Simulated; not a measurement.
Program: an electronic-structure code.

input.yaml

```yaml
accuracy: low
crystal:
  lattice:
    - [7.293633, 0.0, 0.0]
    - [0.0, 7.293633, 0.0]
    - [0.0, 0.0, 7.293633]
  atoms:
    - { symbol: C, position: [0.43717954, 0.85470282, 0.35013252] }
    - { symbol: C, position: [0.31587791, 0.69722937, 0.34027042] }
    - { symbol: O, position: [0.30121865, 0.60465731, 0.53265226] }
    - { symbol: H, position: [0.19402618, 0.65010458, 0.58217476] }
    - { symbol: H, position: [0.19383355, 0.72063928, 0.28933381] }
    - { symbol: H, position: [0.38703831, 0.57633756, 0.26591094] }
    - { symbol: H, position: [0.3995441, 0.90979257, 0.19732318] }
    - { symbol: H, position: [0.40827318, 0.94209415, 0.46097301] }
    - { symbol: H, position: [0.5665855, 0.77404918, 0.36008843] }
    - { symbol: C, position: [0.83146363, 0.42009431, 0.47048878] }
    - { symbol: C, position: [0.6554454, 0.26929525, 0.47549045] }
    - { symbol: O, position: [0.65445855, 0.20145931, 0.66055993] }
    - { symbol: H, position: [0.56989867, 0.27626307, 0.73613748] }
    - { symbol: H, position: [0.51765912, 0.33588375, 0.4539176] }
    - { symbol: H, position: [0.67396711, 0.15124381, 0.39258965] }
    - { symbol: H, position: [0.86098901, 0.47923783, 0.31121005] }
    - { symbol: H, position: [0.81435902, 0.53390848, 0.55362032] }
    - { symbol: H, position: [0.96684736, 0.34176157, 0.48199591] }
    - { symbol: C, position: [0.96194383, 0.83548021, 0.79572824] }
    - { symbol: C, position: [0.75902252, 0.76538613, 0.87046604] }
    - { symbol: O, position: [0.75191931, 0.5854888, 0.97076905] }
    - { symbol: H, position: [0.60633328, 0.544258, 0.96940499] }
    - { symbol: H, position: [0.68630958, 0.87788956, 0.95420144] }
    - { symbol: H, position: [0.66548012, 0.76573451, 0.74879787] }
    - { symbol: H, position: [0.88885277, 0.97284019, 0.7678112] }
    - { symbol: H, position: [1.08633594, 0.8485534, 0.86338711] }
    - { symbol: H, position: [0.9903551, 0.7817619, 0.6562935] }
    - { symbol: C, position: [0.19470673, 0.19137377, 0.17040176] }
    - { symbol: C, position: [0.08044058, 0.33919049, 0.09361262] }
    - { symbol: O, position: [-0.10319169, 0.24509805, 0.13111882] }
    - { symbol: H, position: [-0.20084273, 0.2853584, 0.04427561] }
    - { symbol: H, position: [0.08089705, 0.45334682, 0.185611] }
    - { symbol: H, position: [0.10047356, 0.35667301, -0.03566988] }
    - { symbol: H, position: [0.07188604, 0.17952485, 0.27780648] }
    - { symbol: H, position: [0.17445416, 0.07856411, 0.0821531] }
    - { symbol: H, position: [0.33469651, 0.22995408, 0.22342576] }
basis:
  ecutwfc: 420.0
kpoints:
  mp_grid: { grid: [1, 1, 1] }
hamiltonian:
  xc: pbe
scf:
  occupations: { method: fermi_dirac, width: 0.02 }
  lower_state_search: "off"
  max_iter: 60
md:
  timestep: 0.5
  n_steps: 25
  ensemble: nvt_langevin
  temperature: 1500.0
  initial_velocities: maxwell_boltzmann
  seed: 991152
  friction: 0.01
  dt: 0.5
```

Launched with:

```bash
$ dft run input.yaml --threads 1 --pin off --max-ram 3072MiB --backend cpu --events-out ev --progress --plain --runs-dir out
```

Problem. What happens when this is run?

Solution. The program refused the input.

```
Error: YAML parse error: error: line 62 column 3: unknown field `dt`, expected one of timestep, n_steps, ensemble, temperature, temperature_schedule, friction, pressure, stress_2d, fix_cell, beads, quantum_up_to, nose_hoover, initial_velocities, initial_site_velocities, seed, constraints, density_extrapolation, masses
  --> <input>:62:3
   |
60 |   seed: 991152
61 |   friction: 0.01
62 |   dt: 0.5
   |   ^ unknown field `dt`, expected one of timestep, n_steps, ensemble, temperature, temperature_schedule, friction, pressure, stress_2d, fix_cell, beads, quantum_up_to, nose_hoover, initial_velocities, initial_site_velocities, seed, constraints, density_extrapolation, masses
63 | checkpoint: { write: ck, compress: false, write_wavefunctions: fals…
```

Cost: the PBE dynamics run behind this (36 atoms in its input) lasted 0.02 s of wall time on one thread of Intel Xeon 6975P-C (Granite Rapids). The host was shared, and the program was a development build.
